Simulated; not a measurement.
Isomers of CH8Si2. Isolated molecules, 0 K electronic values unless said otherwise. Strings in code marks are SMILES.

Quantity: electronic energy of isomers of CH8Si2 relative to `C[SiH2][SiH3]`, in kJ/mol.

Species formed or compared: `[SiH3]C[SiH3]` (neutral, multiplicity 1), with this geometry (Å):

```xyz
11

Si     1.5576    -0.1793     0.2656
C      0.0228     0.6822    -0.3721
Si    -1.5717    -0.2396    -0.0371
H      1.4668    -0.3625     1.7388
H      2.7813     0.6113    -0.0372
H      1.6927    -1.5187    -0.3670
H      0.1244     0.8318    -1.4522
H     -0.0405     1.6755     0.0846
H     -1.7578    -0.4246     1.4269
H     -1.5319    -1.5808    -0.6789
H     -2.7439     0.5048    -0.5716
```

Question: What electronic energy of isomers of CH8Si2 relative to `C[SiH2][SiH3]` does B3LYP/cc-pVTZ // PBE0-D3(BJ)/def2-TZVP give?

Answer: 6.63 kJ/mol.
